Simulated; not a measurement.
Fractional charge and spin in the 6p shell of astatine: the spin-up occupation runs from 1 to 2 and the spin-down occupation from 0 to 1; the fullest corner is At2+, [Hg] 6p(up 2, down 1). Calculated with a radial shooting solver on a logarithmic mesh with Libxc functionals: scalar-relativistic Kohn-Sham, PBE, spin-polarised, spherical densities, finite nucleus; Fermi nuclear charge, rms radius of each element as measured or else 0.836 A^(1/3) + 0.57 fm. Energy (eV) above the fullest corner. The planes named below are the two flat planes that join the four corners, with an edge along up + down = one added electron.

down \ up,1,1.5,2
0,64.694,44.631,26.927
0.5,45.111,27.602,12.383
1,27.828,12.806,0.000

Corners above the fullest one (they belong to At3+ and the next ion): (up 2, down 0) 26.927 eV, (up 1, down 1) 27.828 eV, (up 1, down 0) 64.694 eV. With half an added electron in each spin the energy lies 0.225 eV from the planes, and with half an added electron in spin up alone -1.179 eV. The planes are only a guide here: the flat-plane condition holds for ground states with one frontier orbital, while this shell is degenerate and averaged over m.

Cost: 9 timed runs behind this needed 0.24 to 3 s of wall time each (median 0.25 s), on one thread (processor not recorded).
